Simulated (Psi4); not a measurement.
H2S2, charge -1, doublet, at the geometry of the source list (a state made from the parent by changing its charge; the spin is typed, not shown lowest) (a gas-phase anion, which may not be bound at this level).

Input for Psi4:
```
memory 2 GB

molecule mol {
-1 2
  S    -0.901900    0.443900    0.487000
  S     0.900200    0.457200   -0.477800
  H    -1.530600   -0.450500   -0.292300
  H     1.532400   -0.450600    0.283100
}

set basis 6-31g**
set reference uks
set scf_type pk
set puream true
set d_convergence 1e-8
set dft_radial_points 99
set dft_spherical_points 590

energy('pbe')
print_variables()
```

Question: Predict the total energy from PBE/6-31G** (Psi4).

Answer: -1594.279239 Ry

Question: Predict the number of basis functions from PBE/6-31G**.

Answer: 46

Question: Predict the nuclear repulsion energy from PBE/6-31G**.

Answer: 85.5631 Eh

Question: Give the <S^2> at the level PBE/6-31G**.

Answer: 0.751

A gas-phase anion may not be bound at this level; its values then depend on the basis.

These values belong to the state on which the SCF converged, which isn't shown to be the lowest.
